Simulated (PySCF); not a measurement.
# Finite-field polarisability of Rn+ (radon, charge +1)

[Xe] 4f14 5d10 6s2 6p5, 2P determinant. Calculation: PySCF 2.14, in aug-cc-pVTZ-PP with ECP60MDF; scalar relativity through the core potential. Frozen: 5s2 5p6 5d10. Energy changes in a uniform field (μhartree):

```
axis  F (au)        HF       MP2      CCSD   CCSD(T)
   x  0.0031   -98.332   -99.963   -99.999  -100.169
   x  0.0062  -393.377  -399.905  -400.050  -400.729
   y   0.003   -99.968  -101.822  -101.768  -102.026
   y   0.006  -399.954  -407.374  -407.159  -408.193
```

By symmetry the remaining axis equals y.

**Question.** Derive α along x at CCSD(T) from the two fields.

**Answer.** With ΔE = −αF²/2 − γF⁴/24, α = −(16 ΔE(F) − ΔE(2F))/(6F²) = 20.85 bohr³.

**Question.** And the mean polarisability at each level?

**Answer.** The components xx, yy, zz at CCSD(T) are 20.85, 22.67, 22.67, the third axis being equal by symmetry to one of the two computed. Means: HF 21.63, MP2 22.02, CCSD 22.01, CCSD(T) 22.06 bohr³.

Spin-orbit coupling, absent here, splits the open shell strongly.
